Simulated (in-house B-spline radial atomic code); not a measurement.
**RPA and G0W0 on r2SCAN0: Md⁸⁺**

Configuration [Rn] 5f7, highest spin, mean-field start r2SCAN0. Computed with a B-spline radial code for spherical atoms: all electrons, scalar-relativistic (spin-free one-electron X2C), finite nucleus, each spin shell either full or empty, empty states to l = 9 with an (l + 1/2)⁻⁴ tail; G0W0 by contour deformation at full frequency.

Without the two-electron picture change, the correlation of inner shells comes somewhat too large for so heavy an element.

Command:
```bash
python run_gw.py task.json out
```
Settings (radii: box in bohr, nucleus in fm):
```
Z                        101
electrons                93
configuration            [Rn] 5f7
hamiltonian              x2c
method                   r2scan0
lmax                     9
rms_radius               5.89206
spin_polarised           True
box_radius               7.7
intervals                65
```

Cost of the run: 8.1 s on 1 thread of Arm Neoverse V2, with other jobs on the host.

Energies (hartree):

| term | value |
| --- | --- |
| mean-field total | -35645.06120 |
| Hartree-Fock functional on these orbitals | -35636.54769 |
| direct second order | -9.7351 |
| second-order exchange | 2.4018 |
| SOSEX correction | 2.2881 |

(1) What is the RPA correlation energy, and what remains with SOSEX?

Quasi-particle levels (eV):

| level | occupied | mean field | Σx - vxc | Σc | QP weight | G0W0 |
| --- | --- | --- | --- | --- | --- | --- |
| 6p down | yes | -136.91 | -4.47 | ? | ? | ? |
| 5f up | yes | -138.23 | -8.08 | 0.90 | 0.918 | -145.41 |
| 6p up | yes | -140.42 | -5.63 | 0.06 | 0.851 | -145.99 |
| 5f down | no | -124.14 | 12.19 | -6.14 | 0.939 | -118.08 |

G0W0 = mean field + (Σx - vxc) + Σc, with Σc (partial-wave tail included) taken at the quasi-particle energy. Only the outer levels were computed. Levels of low weight are left out.

(2) Where does G0W0 put 6p down?

## Answers

(1) RPA gives -8.7268 hartree (-2.55 eV per electron); RPA + SOSEX gives -6.4387, and the second-order doubles -7.3333 hartree (no singles). SOSEX takes back 26 % of the RPA value.

(2) At -142.70 eV, with Σc = -1.33 eV and a quasi-particle weight of 0.926.
